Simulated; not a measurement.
An input meant for Cu(PH3)Ph (C₆H₈CuP) (charge 0, singlet).

```yaml
crystal:
  periodic: [false, false, false]
  atoms:
    - {symbol: Cu, position_ang: [-0.008358, -0.018566, 1.776378]}
    - {symbol: P, position_ang: [-0.016948, -0.058147, 3.961276]}
    - {symbol: H, position_ang: [-0.955561, -0.874477, 4.651338]}
    - {symbol: H, position_ang: [-0.242166, 1.135274, 4.702493]}
    - {symbol: H, position_ang: [1.142851, -0.486993, 4.664335]}
    - {symbol: C, position_ang: [0.000435, 0.006910, -0.119581]}
    - {symbol: C, position_ang: [-1.192422, -0.072732, -0.873752]}
    - {symbol: C, position_ang: [-1.193915, -0.056042, -2.273601]}
    - {symbol: C, position_ang: [0.012110, 0.041990, -2.974519]}
    - {symbol: C, position_ang: [1.212336, 0.122757, -2.261530]}
    - {symbol: C, position_ang: [1.199411, 0.105028, -0.861755]}
    - {symbol: H, position_ang: [-2.159486, -0.150797, -0.361017]}
    - {symbol: H, position_ang: [-2.140667, -0.119863, -2.821467]}
    - {symbol: H, position_ang: [0.016608, 0.055349, -4.069296]}
    - {symbol: H, position_ang: [2.163526, 0.199911, -2.799913]}
    - {symbol: H, position_ang: [2.162245, 0.170378, -0.339386]}
basis:
  gaussian: {orbitals: def2-SVP, final_grid: {core_spheres: 5, valence_spheres: 4, degree: 11}}
total_charge: -1
magnetization: {spin_polarized: true, initial_magnetization: 2}
hamiltonian: {xc: {name: BHLYP}, dispersion: d3bjatm, pseudopotentials: {relativity: scalar}}
```

```sh
$ dft run in.yaml --threads 4 --pin off --events-out ev --progress --plain --max-ram 4787MiB
```

Output, abridged:

```
Error: a molecule whose nuclei and cores have a total charge of 88 cannot have a net charge of -1 together with 2 unpaired electrons
```

Task: Something in this input is off. What?

Result: The number of unpaired electrons doesn't fit the electron count. The input was rejected before any iteration.

Run time: the run behind this (16 atoms in its input) lasted 0.05 s of wall time on 4 threads of Intel Xeon at 2.8 GHz. The host was shared, and the program was a development build.
